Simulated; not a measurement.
Gas-phase electronic energies from the program, PBE0-D4/def2-TZVP geometries. CBS: MP2 limit from def2 TZ/QZ plus the TZ coupled-cluster correction, frozen cores. This one scheme is used for every species. Functionals use def2-TZVPP.

Reaction (silylene formation by 1,1-elimination): `[SiH3][C@@H]1N[Si@H]1Cl` → `Cl[SiH]1CN1` + `[SiH2]`

`[SiH3][C@@H]1N[Si@H]1Cl`:

Cartesian coordinates in Å:
```
Si -1.086 0.992 -0.948
C -0.349 -0.075 0.386
N 1.026 0.388 0.881
Si 1.099 -1.169 0.213
Cl 1.207 -2.823 1.404
H -1.432 2.345 -0.430
H -0.106 1.146 -2.055
H -2.322 0.351 -1.476
H -1.035 -0.417 1.166
H 1.087 0.654 1.853
H 1.910 -1.392 -0.994
```

`Cl[SiH]1CN1`:

Cartesian coordinates in Å:
```
Cl -2.498 -0.243 -0.462
Si -0.750 0.063 0.555
C 0.795 -0.557 -0.179
N 0.532 0.926 -0.130
H -1.070 0.264 1.977
H 1.674 -0.876 0.374
H 0.706 -1.037 -1.154
H 0.612 1.460 -0.980
```

`[SiH2]`:

Cartesian coordinates in Å:
```
Si -0.517 0.023 -0.488
H 1.000 -0.125 -0.547
H -0.482 0.102 1.035
```

```csv
species,ωB97M-V energy (Eh)
`[SiH3][C@@H]1N[Si@H]1Cl`,-1135.63360
`Cl[SiH]1CN1`,-844.95590
`[SiH2]`,-290.58864
```

Task: Work out ΔE.

Result: ΔE = (-844.95590) + (-290.58864) − (-1135.63360) = 0.08906 Eh = +233.8 kJ/mol. CCSD(T)/CBS gives +240.1 kJ/mol.

Largest T1 diagnostic among the species: 0.014.

Leaving LDA and LC-ωPBE aside and taking each functional with its dispersion term where it has one, the values, not all of them listed here, spread over 33.0 kJ/mol, from BLYP-D4 to r2SCAN0-D4. LDA lies +34.2 kJ/mol from PBE without D4. From PBE to PBE0 (25 % exact exchange), in def2-TZVPP and without D4, ΔE moves by +8.4 kJ/mol. In def2-TZVPP, CCSD(T) changes the Hartree–Fock value by +17.2 kJ/mol (the triples alone add +5.8 kJ/mol) and MP2 changes it by +38.3 kJ/mol.

Wall times of runs on species here (3 to 11 atoms): BLYP-D4/def2-TZVPP single point (3 runs), 0.25 to 2.7 s each; r2SCAN0-D4/def2-TZVPP single point (3 runs), 0.5 to 5.5 s each; wB97M-V/def2-TZVPP single point (3 runs), 0.85 to 14 s each; PBE0-D4/def2-TZVP vibrational analysis (3 runs), 0.9 s to 2.9 min each. They ran on 2 to 4 threads of Arm Neoverse V1 or Intel Xeon Platinum 8259CL (where recorded). Some hosts were shared with other jobs. The program was a development build.
